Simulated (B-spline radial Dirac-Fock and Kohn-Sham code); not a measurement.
## Form factor and incoherent scattering function of Rf⁹¹⁺

System: Rf⁹¹⁺, [Ne] 3s2 3p1 (predicted ground configuration).

Input of the calculation (task.json; shells as n, l, electrons):

```json
{"items": [{
  "Z": 104,
  "q": 91,
  "cfg": [[1, 0, 2], [2, 0, 2], [2, 1, 6], [3, 0, 2], [3, 1, 1]],
  "A": 267,
  "rrms": 5.9532,
  "do": ["scatter"],
  "s": [0.0, 0.05, 0.1, 0.15, 0.2, 0.25, 0.3, 0.35, 0.4, 0.45, 0.5, 0.6, 0.7, 0.8, 0.9, 1.0, 1.1, 1.2, 1.4, 1.6, 1.8, 2.0, 2.5, 3.0, 3.5, 4.0, 5.0, 6.0],
  "pz": [0, 0.1, 0.2, 0.3, 0.4, 0.5, 0.6, 0.8, 1.0, 1.2, 1.4, 1.6, 1.8, 2.0, 2.5, 3.0, 4.0, 5.0, 7.0, 10.0, 15.0, 20.0, 30.0, 40.0, 60.0, 100.0],
  "hv_scatter": [1000, 2000, 5000, 10000, 17479.3, 30000, 100000, 1000000]
}]}
```

Run with: `python xray_run.py task.json out`

Model: relativistic Hartree-Fock (Dirac-Fock) wave functions, averaged over the configuration. Program: an atomic code on a B-spline grid. f₀ is the Fourier transform of the spherical electron density, S the Waller-Hartree incoherent function, and s = sin θ/λ. The electron scattering factor follows from the Mott-Bethe formula f_e = 0.023934 Å⁻¹·(Z − f₀)/s².

```
s (Å⁻¹)      f₀      S  f_e (Å)
      0  13.000  0.000        –
   0.05  12.999  0.002  871.209
    0.1  12.995  0.007  217.811
   0.15  12.989  0.016   96.811
    0.2  12.981  0.028   54.461
   0.25  12.970  0.044   34.860
    0.3  12.956  0.063   24.212
   0.35  12.941  0.086   17.791
    0.4  12.923  0.112   13.624
   0.45  12.902  0.141   10.767
    0.5  12.880  0.173    8.723
    0.6  12.827  0.248    6.061
    0.7  12.766  0.334    4.456
    0.8  12.697  0.432    3.414
    0.9  12.618  0.540    2.700
      1  12.532  0.657    2.189
    1.1  12.439  0.784    1.811
    1.2  12.338  0.918    1.524
    1.4  12.116  1.205    1.122
    1.6  11.871  1.513    0.861
    1.8  11.606  1.832    0.683
      2  11.326  2.157    0.555
    2.5  10.580  2.956    0.358
      3   9.815  3.693    0.250
    3.5   9.073  4.348    0.185
      4   8.383  4.924    0.143
      5   7.197  5.915    0.093
      6   6.250  6.775    0.065
```

f₀ starts at the number of electrons, 13, and has fallen to half at s ≈ 5.74 Å⁻¹. The sum of ⟨r²⟩ over the electrons is 0.06597 bohr². For an ion f_e diverges as s goes to zero, because of the net charge.
